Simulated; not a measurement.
Q: These are the eigenvalues of the occupied orbitals of an atom or ion with whole-number occupations (hartree). Method: Dirac Kohn-Sham, LDA (Slater exchange, VWN5 correlation), spin-unpolarised, spherical densities, finite nucleus; Fermi nuclear charge, rms radius of each element as measured or else 0.836 A^(1/3) + 0.57 fm; computed with a radial shooting solver on a logarithmic mesh with Libxc functionals.

| orbital | eigenvalue |
|---|---|
| 1s1/2 | -4961.755 |
| 2s1/2 | -949.8993 |
| 2p1/2 | -919.5705 |
| 2p3/2 | -726.2568 |
| 3s1/2 | -244.6857 |
| 3p1/2 | -230.4931 |
| 3p3/2 | -185.2228 |
| 3d3/2 | -162.6438 |
| 3d5/2 | -153.8037 |
| 4s1/2 | -64.68077 |
| 4p1/2 | -58.09646 |
| 4p3/2 | -45.91234 |
| 4d3/2 | -35.42760 |
| 4d5/2 | -33.24000 |
| 4f5/2 | -19.41205 |
| 4f7/2 | -18.81238 |
| 5s1/2 | -14.90997 |
| 5p1/2 | -12.21410 |
| 5p3/2 | -9.09855 |
| 5d3/2 | -5.13700 |
| 5d5/2 | -4.67455 |
| 6s1/2 | -2.30132 |
| 6p1/2 | -1.50829 |
| 6p3/2 | -1.03158 |
| 5f5/2 | -0.42357 |
| 5f7/2 | -0.36424 |
| 7s1/2 | -0.35424 |

Which element is it, and in what charge state? The configuration may be excited. Open shells, if any, fill j = l - 1/2 first.

A: Z = 98, californium, charge +1: Cf+ in [Rn] 5f10 7s1. The list shows which subshells hold electrons but not how many an open one holds; the 1s level, -4961.8 hartree, gives Z - s = 99.6 by -(Z - s)^2/2, which with screening and relativity narrows Z to a few neighbours, and the depths of the outer levels then fix element, charge and occupations together.

The calculation behind this took 0.28 s (wall time) on one thread (processor not recorded).
